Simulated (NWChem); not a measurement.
```
                SMILES  formula  geometry optimised at
-  -------------------  -------  ---------------------
A  [CH3][Ga]([OH])[OH]  CH5GaO2          PBE0/def2-SVP
B  [CH3][Al]([OH])[OH]  CH5AlO2          PBE0/def2-SVP
C               OB(O)C   CH5BO2          PBE0/def2-SVP
D  [CH3][Bi]([OH])[OH]  CH5BiO2          PBE0/def2-SVP
```

Q: Rank by static isotropic polarisability, lowest first, as NWChem gives it at PBE/def2-SVPD; def2 core potentials past Kr. Flexible species stand in one conformer each, which need not be the lowest.

A: C (38.1 bohr³), B (48.7 bohr³), A (51.6 bohr³), D (71.1 bohr³)
